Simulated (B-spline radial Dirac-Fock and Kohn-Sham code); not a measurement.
The M4-N45N45 Auger spectrum of Ac³⁴⁺

System: actinium as Ac³⁴⁺, configuration [Kr] 4d10 4f9.

Model: ΔSCF Dirac-Fock with Breit, self-energy and vacuum polarisation, finite nucleus, configuration average. Program: a radial finite-basis atomic code. The two-hole levels come from diagonalising the Coulomb interaction among the jj configurations; intensities are independent-particle Coulomb rates. Kinetic energies are from the vacuum level. Correlation and solid-state effects are left out. Open outer shells are spectators and are not coupled to the holes.

```tsv
kinetic energy (eV)	J	leading jj holes (weight)	leading LS term (weight)	intensity (%)
964.9	0	N4N4 (0.99)	¹S0 (0.50)	8.4
977.0	2	N4N4 (1.00)	³F2 (0.61)	25.4
1012.0	4	N4N5 (0.99)	¹G4 (0.86)	29.1
1012.9	1	N4N5 (1.00)	³P1 (1.00)	9.0
1015.0	2	N4N5 (0.99)	³P2 (0.51)	13.3
1019.7	3	N4N5 (1.00)	³F3 (1.00)	14.4
1044.4	0	N5N5 (0.99)	³P0 (0.50)	0.0
1054.3	2	N5N5 (1.00)	¹D2 (0.49)	0.4
1058.6	4	N5N5 (0.99)	³F4 (0.86)	0.1
```

The strongest line, by its leading LS label ¹G4, lies at 1012.0 eV. The mean weight of the leading component is 1.00 in jj and 0.70 in LS coupling, so jj labels describe these levels better.

Values without a named source are computed, but for edge energies of neutral atoms, which are taken from tables.
